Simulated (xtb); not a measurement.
xtb input (GFN2-xTB):

```bash
xtb mol.xyz --gfn 2 --sp --chrg 1 --uhf 1
```
mol.xyz:
```
2

B     -0.00000000    -0.00000000    -0.20072794
H      0.00000000     0.00000000     1.00363971
```

Output:

```
-----------------------------------------------------------
     |                   =====================                   |
     |                           x T B                           |
     |                   =====================                   |
     |                         S. Grimme                         |
     |          Mulliken Center for Theoretical Chemistry        |
     |                    University of Bonn                     |
      -----------------------------------------------------------

   xtb is free software: you can redistribute it and/or modify it under
   the terms of the GNU Lesser General Public License as published by
   the Free Software Foundation, either version 3 of the License, or
   (at your option) any later version.

   xtb is distributed in the hope that it will be useful,
   but WITHOUT ANY WARRANTY; without even the implied warranty of
   MERCHANTABILITY or FITNESS FOR A PARTICULAR PURPOSE.  See the
   GNU Lesser General Public License for more details.

   Cite this work as:
   * C. Bannwarth, E. Caldeweyher, S. Ehlert, A. Hansen, P. Pracht,
     J. Seibert, S. Spicher, S. Grimme, WIREs Comput. Mol. Sci., 2020, 11,
     e01493. DOI: 10.1002/wcms.1493

   for GFN2-xTB:
   * C. Bannwarth, S. Ehlert and S. Grimme., J. Chem. Theory Comput., 2019,
     15, 1652-1671. DOI: 10.1021/acs.jctc.8b01176
   for GFN1-xTB:
   * S. Grimme, C. Bannwarth, P. Shushkov, J. Chem. Theory Comput., 2017,
     13, 1989-2009. DOI: 10.1021/acs.jctc.7b00118
   for GFN0-xTB:
   * P. Pracht, E. Caldeweyher, S. Ehlert, S. Grimme, ChemRxiv, 2019, preprint.
     DOI: 10.26434/chemrxiv.8326202.v1
   for GFN-FF:
   * S. Spicher and S. Grimme, Angew. Chem. Int. Ed., 2020, 59, 15665-15673.
     DOI: 10.1002/anie.202004239

   for ALPB and GBSA implicit solvation:
   * S. Ehlert, M. Stahn, S. Spicher, S. Grimme, J. Chem. Theory Comput.,
     2021, 17, 4250-4261. DOI: 10.1021/acs.jctc.1c00471

   for ddCOSMO and CPCM-X implicit solvation:
   * M. Stahn, S. Ehlert, S. Grimme, J. Phys. Chem. A,
     2023, XX, XXXX-XXXX. DOI: 10.1021/acs.jpca.3c04382

   for DFT-D4:
   * E. Caldeweyher, C. Bannwarth and S. Grimme, J. Chem. Phys., 2017,
     147, 034112. DOI: 10.1063/1.4993215
   * E. Caldeweyher, S. Ehlert, A. Hansen, H. Neugebauer, S. Spicher,
     C. Bannwarth and S. Grimme, J. Chem. Phys., 2019, 150, 154122.
     DOI: 10.1063/1.5090222
   * E. Caldeweyher, J.-M. Mewes, S. Ehlert and S. Grimme, Phys. Chem. Chem. Phys.
     2020, 22, 8499-8512. DOI: 10.1039/D0CP00502A

   for sTDA-xTB:
   * S. Grimme and C. Bannwarth, J. Chem. Phys., 2016, 145, 054103.
     DOI: 10.1063/1.4959605

   in the mass-spec context:
   * V. Asgeirsson, C. Bauer and S. Grimme, Chem. Sci., 2017, 8, 4879.
     DOI: 10.1039/c7sc00601b
   * J. Koopman and S. Grimme, ACS Omega 2019, 4, 12, 15120-15133.
     DOI: 10.1021/acsomega.9b02011

   for metadynamics refer to:
   * S. Grimme, J. Chem. Theory Comput., 2019, 155, 2847-2862
     DOI: 10.1021/acs.jctc.9b00143

   for SPH calculations refer to:
   * S. Spicher and S. Grimme, J. Chem. Theory Comput., 2021, 17, 1701-1714
     DOI: 10.1021/acs.jctc.0c01306

   for ONIOM refer to:
   * C. Plett, A. Katbashev, S. Ehlert, S. Grimme, M. Bursch,
     Phys. Chem. Chem. Phys., 2023, 25, 17860-17868. DOI: 10.1039/D3CP02178E

   for DIPRO refer to:
   * J. Kohn, N. Gildemeister, S. Grimme, D. Fazzi, A. Hansen,
     J. Chem. Phys., 2023, just accepted.

   for PTB refer to:
   * S. Grimme, M. Mueller, A. Hansen, J. Chem. Phys., 2023, 158, 124111.
     DOI: 10.1063/5.0137838

   with help from (in alphabetical order)
   P. Atkinson, C. Bannwarth, F. Bohle, G. Brandenburg, E. Caldeweyher
   M. Checinski, S. Dohm, S. Ehlert, S. Ehrlich, I. Gerasimov, C. Hölzer
   A. Katbashev, J. Kohn, J. Koopman, C. Lavigne, S. Lehtola, F. März, M. Müller,
   F. Musil, H. Neugebauer, J. Pisarek, C. Plett, P. Pracht, F. Pultar,
   J. Seibert, P. Shushkov, S. Spicher, M. Stahn, M. Steiner, T. Strunk,
   J. Stückrath, T. Rose, and J. Unsleber

   ID    Z sym.   atoms
    1    5 B      1
    2    1 H      2

           -------------------------------------------------
          |                Calculation Setup                |
           -------------------------------------------------

           -------------------------------------------------
          |                 G F N 2 - x T B                 |
           -------------------------------------------------

        Reference                      10.1021/acs.jctc.8b01176
      * Hamiltonian:
        H0-scaling (s, p, d)           1.850000    2.230000    2.230000
        zeta-weighting                 0.500000
      * Dispersion:
        s8                             2.700000
        a1                             0.520000
        a2                             5.000000
        s9                             5.000000
      * Repulsion:
        kExp                           1.500000    1.000000
        rExp                           1.000000
      * Coulomb:
        alpha                          2.000000
        third order                    shell-resolved
        anisotropic                    true
        a3                             3.000000
        a5                             4.000000
        cn-shift                       1.200000
        cn-exp                         4.000000
        max-rad                        5.000000

          ...................................................
          :                      SETUP                      :
          :.................................................:
          :  # basis functions                   5          :
          :  # atomic orbitals                   5          :
          :  # shells                            3          :
          :  # electrons                         3          :
          :  max. iterations                   250          :
          :  Hamiltonian                  GFN2-xTB          :
          :  restarted?                      false          :
          :  GBSA solvation                  false          :
          :  PC potential                    false          :
          :  electronic temp.          300.0000000     K    :
          :  accuracy                    1.0000000          :
          :  -> integral cutoff          0.2500000E+02      :
          :  -> integral neglect         0.1000000E-07      :
          :  -> SCF convergence          0.1000000E-05 Eh   :
          :  -> wf. convergence          0.1000000E-03 e    :
          :  Broyden damping             0.4000000          :
          :  net charge                          1          :
          :  unpaired electrons                  1          :
          ...................................................

 iter      E             dE          RMSdq      gap      omega  full diag
   1     -0.9652661 -0.965266E+00  0.177E+01    0.04       0.0  T
   2     -0.9914109 -0.261448E-01  0.126E+01    0.50       1.0  T
   3     -0.9915510 -0.140158E-03  0.535E+00    0.57       1.0  T
   4     -0.9915526 -0.154815E-05  0.115E-01    0.62       1.0  T
   5     -0.9915581 -0.551457E-05  0.438E-02    0.62       1.6  T
   6     -0.9915582 -0.897742E-07  0.720E-03    0.62       9.8  T
   7     -0.9915582  0.104958E-09  0.318E-03    0.62      22.3  T
   8     -0.9915582 -0.958991E-09  0.146E-06    0.62   48583.5  T
   9     -0.9915582 -0.544009E-14  0.135E-06    0.62   52247.6  T

   *** convergence criteria satisfied after 9 iterations ***

         #    Occupation            Energy/Eh            Energy/eV
      -------------------------------------------------------------
         1        2.0000           -0.9090738             -24.7372
         2        1.0000           -0.8268072             -22.4986 (HOMO)
         3        0.0000           -0.8040327             -21.8788 (LUMO)
         4        0.0000           -0.8040327             -21.8788
         5                         -0.1374655              -3.7406
      -------------------------------------------------------------
                  HL-Gap            0.0227745 Eh            0.6197 eV
             Fermi-level           -0.8418448 Eh          -22.9078 eV

 SCC (total)                   0 d,  0 h,  0 min,  0.001 sec
 SCC setup                      ...        0 min,  0.000 sec (  7.907%)
 Dispersion                     ...        0 min,  0.000 sec (  2.056%)
 classical contributions        ...        0 min,  0.000 sec (  1.303%)
 integral evaluation            ...        0 min,  0.000 sec (  7.321%)
 iterations                     ...        0 min,  0.000 sec ( 63.071%)
 molecular gradient             ...        0 min,  0.000 sec (  8.907%)
 printout                       ...        0 min,  0.000 sec (  8.360%)

         :::::::::::::::::::::::::::::::::::::::::::::::::::::
         ::                     SUMMARY                     ::
         :::::::::::::::::::::::::::::::::::::::::::::::::::::
         :: total energy              -0.982793101870 Eh    ::
         :: gradient norm              0.005097828067 Eh/a0 ::
         :: HOMO-LUMO gap              0.619725619621 eV    ::
         ::.................................................::
         :: SCC energy                -0.991558189275 Eh    ::
         :: -> isotropic ES            0.225003699256 Eh    ::
         :: -> anisotropic ES         -0.004687221137 Eh    ::
         :: -> anisotropic XC         -0.002733440314 Eh    ::
         :: -> dispersion             -0.000065580110 Eh    ::
         :: repulsion energy           0.008765087405 Eh    ::
         :: add. restraining           0.000000000000 Eh    ::
         :: total charge               0.999999999986 e     ::
         :::::::::::::::::::::::::::::::::::::::::::::::::::::

           -------------------------------------------------
          |                Property Printout                |
           -------------------------------------------------

    * Orbital Energies and Occupations

         #    Occupation            Energy/Eh            Energy/eV
      -------------------------------------------------------------
         1        2.0000           -0.9090738             -24.7372
         2        1.0000           -0.8268072             -22.4986 (HOMO)
         3        0.0000           -0.8040327             -21.8788 (LUMO)
         4        0.0000           -0.8040327             -21.8788
         5                         -0.1374655              -3.7406
      -------------------------------------------------------------
                  HL-Gap            0.0227745 Eh            0.6197 eV
             Fermi-level           -0.8418448 Eh          -22.9078 eV

     #   Z          covCN         q      C6AA      α(0)
     1   5 B        0.924     0.726    38.841    13.110
     2   1 H        0.924     0.274     0.789     1.389

 Mol. C6AA /au·bohr⁶  :         50.338424
 Mol. C8AA /au·bohr⁸  :       1792.220859
 Mol. α(0) /au        :         14.499593

Wiberg/Mayer (AO) data.
largest (>0.10) Wiberg bond orders for each atom

 ---------------------------------------------------------------------------
     #   Z sym  total        # sym  WBO       # sym  WBO       # sym  WBO
 ---------------------------------------------------------------------------
     1   5 B    0.925 --     2 H    0.925
     2   1 H    0.925 --     1 B    0.925
 ---------------------------------------------------------------------------

Topologies differ in total number of bonds
Writing topology from bond orders to xtbtopo.mol

molecular dipole:
                 x           y           z       tot (Debye)
 q only:        0.000       0.000       0.245
   full:       -0.000      -0.000      -0.075       0.189
molecular quadrupole (traceless):
                xx          xy          yy          xz          yz          zz
 q only:       -0.546       0.000      -0.546       0.000       0.000       1.092
Note: The following floating-point exceptions are signalling: IEEE_DENORMAL
normal termination of xtb
  q+dip:       -1.167       0.000      -1.167       0.000       0.000       2.335
   full:       -0.065       0.000      -0.065       0.000       0.000       0.129

           -------------------------------------------------
          | TOTAL ENERGY               -0.982793101870 Eh   |
          | GRADIENT NORM               0.005097828067 Eh/α |
          | HOMO-LUMO GAP               0.619725619621 eV   |
           -------------------------------------------------

------------------------------------------------------------------------
------------------------------------------------------------------------
 total:
 SCF:
```
